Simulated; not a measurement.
The gradient vanishes at this geometry of SiHCl (point group Cs).

```xyz
3

Si     0.1781     0.0000    -0.7998
H      1.2528     0.0000     0.2751
Cl    -1.4309     0.0000     0.5247
```
Charge 0, spin multiplicity 1.

### Question
Is this stationary point a minimum or a saddle point for frozen-core CCSD(T)/def2-TZVP, restricted? Give the evidence from the Hessian.

### Answer
Minimum. Harmonic wavenumbers (cm⁻¹): 526, 827, 2061. The log notes that the restricted HF determinant, a minimum among restricted ones, is lowered by spin polarisation, as is common in HF with low-lying triplets, stretched bonds or diradicals.
